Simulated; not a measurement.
Two isomers of C3H11BSi: A = `BC[SiH2]CC`, B = `B[SiH](C)CC`.

Calculated with an electronic-structure code (gas phase, PBE0-D4/def2-TZVP geometries, no zero-point term in ΔE). CCSD(T)/CBS is the MP2 limit (def2-TZVPP, def2-QZVPP) plus CCSD(T) − MP2 in def2-TZVPP, frozen cores. Functionals use def2-TZVPP. B3LYP here is the variant with VWN-RPA as its local correlation; programs differ in this. Each species was taken in one conformer, which may not be the lowest.

A:

Z-matrix (Å, degrees):
```
C
Si 1 1.903
B 1 1.528 2 106.5
H 1 1.094 2 104.3 3 -122.4
H 1 1.094 2 103.7 3 122.0
C 2 1.875 1 112.1 3 58.2
H 2 1.491 1 106.9 3 178.6
H 2 1.489 1 109.6 3 -64.5
H 3 1.199 1 120.8 2 87.2
H 3 1.200 1 120.8 2 -88.3
C 6 1.526 2 113.8 1 53.7
H 6 1.096 2 107.6 1 176.4
H 6 1.096 2 108.5 1 -69.4
H 11 1.093 6 111.3 2 -62.3
H 11 1.093 6 111.5 2 177.9
H 11 1.093 6 111.5 2 57.8
```

B:

Z-matrix (Å, degrees):
```
Si
C 1 1.879
C 1 1.885 2 110.7
B 1 2.010 2 113.2 3 129.4
H 1 1.504 2 108.5 3 -117.9
H 2 1.092 1 110.8 3 177.1
H 2 1.093 1 111.0 3 -63.1
H 2 1.093 1 111.0 3 56.9
C 3 1.525 1 113.8 2 -173.9
H 3 1.096 1 108.0 2 -51.0
H 3 1.096 1 108.3 2 63.1
H 4 1.198 1 122.7 2 -151.2
H 4 1.199 1 120.9 2 32.1
H 9 1.093 3 111.5 1 -59.2
H 9 1.093 3 111.8 1 -179.5
H 9 1.093 3 111.2 1 60.3
```

**Question.** Which is lower in electronic energy at CCSD(T)/CBS, and by how much? (An estimate is asked.)

**Answer.** The program gave: A, by 11.9 kcal/mol.

**Question.** Give E(B) − E(A) in kcal/mol with CCSD(T)/def2-TZVPP, PBE-D4, ωB97M-V, B3LYP, MP2/def2-TZVPP, HF/def2-TZVPP, B2PLYP. (Estimate.)

**Answer.** The calculation gave: CCSD(T)/def2-TZVPP 11.9, PBE-D4 11.3, ωB97M-V 13.0, B3LYP 11.4, MP2/def2-TZVPP 13.5, HF/def2-TZVPP 11.1, B2PLYP 12.1. None reverses the order clearly.

Largest T1 diagnostic: 0.010.

In def2-TZVPP, CCSD(T) changes the Hartree–Fock value by +0.8 kcal/mol (the triples alone add +0.3 kcal/mol) and MP2 changes it by +2.4 kcal/mol.

Wall times of runs on species here (16 atoms): PBE-D4/def2-TZVPP single point (2 runs), 2.4 to 4.3 s each; PBE0-D4/def2-TZVPP single point (2 runs), 2.8 to 4.9 s each; wB97M-V/def2-TZVPP single point (2 runs), 9.5 to 19 s each; MP2/def2-QZVPP single point (2 runs), 25 to 49 s each; PBE0-D4/def2-TZVP relaxation (2 runs), 67 to 90 s each; CCSD(T)/def2-TZVPP single point (2 runs), 9.3 to 21 min each. They ran on 4 threads of AMD EPYC 9R14 or Arm Neoverse V1. The hosts were shared, and the program was a development build.
